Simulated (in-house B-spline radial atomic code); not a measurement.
## PBE excitations of the polonium ion Po⁴⁺

Method: PBE. Computed with an all-electron radial atomic-structure program (B-spline basis): linear response of the closed shell [Xe] 4f14 5d10 6s2 with the functional's adiabatic kernel; scalar-relativistic (spin-free one-electron X2C), finite nucleus, no spin-orbit coupling, no double excitations, S, P, D and F terms only; shells from n = 4 respond. Only terms of natural parity with L up to 3 were computed.

Spin-orbit coupling is strong here, so these LS terms don't match observed levels.

Command:
```bash
python run_td.py task.json out
```
Settings (radii: box in bohr, nucleus in fm):
```
Z                        84
electrons                80
configuration            [Xe] 4f14 5d10 6s2
hamiltonian              x2c
method                   pbe,pbe
box_radius               19.1
rms_radius               5.5628
intervals                70
```

Run time, properties included: 2.5 s on 1 thread of Intel(R) Xeon(R) Platinum 8488C (Sapphire Rapids), on a shared host.

The lowest states, in the order of their Tamm-Dancoff energies; the method's threshold (minus the highest occupied level) is 53.74 eV. Labels give the largest channel, * marks a mixed state, and oscillator strengths are full-response dipole values. Semilocal kernels can invert the small singlet-triplet splittings of Rydberg terms. Energies in eV:

```tsv
state	full response	Tamm-Dancoff	oscillator strength
6s → 6p 3P	13.253	13.319	-
6s → 6p 1P	16.325	16.794	1.62
6s → 6d 3D	29.129	29.141	-
6s → 6d 1D	?	?	-
6s → 7s 3S	30.15	30.16	-
6s → 7s 1S	30.84	30.87	-
6s → 5f 3F	32.01	32.07	-
6s → 5f 1F	33.17	33.18	-
5d → 6p 3P	33.32	33.35	-
5d → 6p 3F	33.72	33.73	-
5d → 6p 1F	?	?	-
```

Problem. Where does 5d → 6p 1F lie?

Solution. At 34.00 eV in full response, 34.00 eV in Tamm-Dancoff.

Problem. Where does 6s → 6d 1D lie?

Solution. At 29.765 eV in full response, 29.778 eV in Tamm-Dancoff.

Problem. How large is the singlet-triplet splitting of 6s → 6p (P terms) in Tamm-Dancoff?

Solution. 3.48 eV, from the unrounded values.

Problem. What polarisabilities and dispersion coefficient does the method give?

Solution. Dipole 7.317 bohr³, quadrupole 16.57 bohr⁵, C6 40.31 hartree·bohr⁶ for two such species.
